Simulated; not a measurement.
Reactions of `NBO[SiH2]Cl`.

Isolated molecules relaxed with PBE0-D4/def2-TZVP; ΔE leaves out vibrations. CBS: MP2 limit from def2 TZ/QZ plus the TZ coupled-cluster correction, frozen cores. This one scheme is used for every species, atoms too. No spin–orbit coupling; open shells (•) take unrestricted orbitals. Spin–orbit coupling would lower the free atoms: a little for B, Cl, O, Si. Bonds to Br, Ge are less sure, by a few kJ/mol each and by 10 to 20 or more in all where they break to atoms, as the def2 sets lack core-valence functions. Scalar relativity is left out up to krypton. One conformer a species, not always the lowest.

Order these by ΔE at CCSD(T)/CBS, lowest first. (Estimate.)
A. `NBO[SiH2]Cl` + `N=[C](Cl)[GeH3]` → `N=C(Cl)BN` + `Cl[SiH2][O][GeH3]`
B. `NBO[SiH2]Cl` + `FC[SiH2]F` → `NBCF` + `F[SiH2]O[SiH2]Cl`
C. `NBO[SiH2]Cl` + H₂ → `NBO[SiH3]` + HCl
D. `NBO[SiH2]Cl` + `C[SiH2]Br` → `NBBr` + `C[SiH2]O[SiH2]Cl`
E. `NBO[SiH2]Cl` → B• + Cl• + 5 H• + N• + O• + Si•
F. `NBO[SiH2]Cl` → `NBO` + `[SiH]Cl`
G. `NBO[SiH2]Cl` + `CC1N[SiH2]1` → `NBC1N[SiH2]1` + `CO[SiH2]Cl`

B (-9.3 kcal/mol), D (+5.0 kcal/mol), A (+7.8 kcal/mol), C (+21.7 kcal/mol), G (+38.9 kcal/mol), F (+71.9 kcal/mol), E (+898.2 kcal/mol).

Largest T1 diagnostic: 0.014, for `N=C(Cl)BN`.

Wall times of runs on species here (2 to 12 atoms): PBE0-D4/def2-TZVP relaxation (18 runs), 0.15 s to 5.7 min each; PBE0-D4/def2-TZVP vibrational analysis (17 runs), 0.15 s to 7.6 min each. They ran on 2 to 4 threads of various AMD EPYC, Arm Neoverse and Intel Xeon processors (where recorded). Some hosts were shared, and the program was a development build.
